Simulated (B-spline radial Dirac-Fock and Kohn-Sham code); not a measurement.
## Scattering functions of Ho³⁺

System: the Ho³⁺ ion in the configuration [Xe] 4f9 6p1 (not the ground configuration).

The run's input, task.json:

```json
{"items": [{
  "Z": 67,
  "q": 3,
  "cfg": [[1, 0, 2], [2, 0, 2], [2, 1, 6], [3, 0, 2], [3, 1, 6], [3, 2, 10], [4, 0, 2], [4, 1, 6], [4, 2, 10], [4, 3, 9], [5, 0, 2], [5, 1, 6], [6, 1, 1]],
  "A": 165,
  "rrms": 5.2022,
  "do": ["scatter"],
  "s": [0.0, 0.04, 0.05, 0.06, 0.08, 0.1, 0.13, 0.17, 0.22, 0.28, 0.36, 0.46, 0.59, 0.76, 0.97, 1.25, 1.6, 2.05, 2.63, 3.38, 4.33, 5.56, 7.13],
  "pz": [0, 0.1, 0.2, 0.3, 0.4, 0.5, 0.6, 0.8, 1.0, 1.2, 1.4, 1.6, 1.8, 2.0, 2.5, 3.0, 4.0, 5.0, 7.0, 10.0, 15.0, 20.0, 30.0, 40.0, 60.0, 100.0],
  "hv_scatter": [2000, 8047.8, 10000, 17479.3, 20000, 50000, 100000, 1000000]
}]}
```

Run with: `python xray_run.py task.json out`

Method: configuration-average Dirac-Fock orbitals. Computed with a radial B-spline solver. f₀ is the Fourier transform of the spherical electron density, S the Waller-Hartree incoherent function, and s = sin θ/λ. The electron scattering factor follows from the Mott-Bethe formula f_e = 0.023934 Å⁻¹·(Z − f₀)/s².

```
s (Å⁻¹)      f₀       S  f_e (Å)
      0  64.000   0.000        –
   0.04  63.487   0.658   52.546
   0.05  63.210   0.988   36.283
   0.06  62.881   1.359   27.382
   0.08  62.090   2.177   18.361
    0.1  61.155   3.041   13.989
   0.13  59.564   4.368   10.531
   0.17  57.222   6.196    8.097
   0.22  54.098   8.539    6.380
   0.28  50.229  11.274    5.120
   0.36  45.231  14.675    4.020
   0.46  39.746  18.473    3.083
   0.59  33.989  22.576    2.270
   0.76  28.141  26.980    1.610
   0.97  22.817  31.650    1.124
   1.25  18.329  36.961    0.746
    1.6  15.124  42.179    0.485
   2.05  12.074  46.727    0.313
   2.63   8.724  50.563    0.202
   3.38   6.105  53.950    0.128
   4.33   4.728  56.840    0.079
   5.56   3.676  59.233    0.049
   7.13   2.536  60.984    0.030
```

f₀ starts at the number of electrons, 64, and has fallen to half at s ≈ 0.65 Å⁻¹. The sum of ⟨r²⟩ over the electrons is 44.62 bohr². For an ion f_e diverges as s goes to zero, because of the net charge.
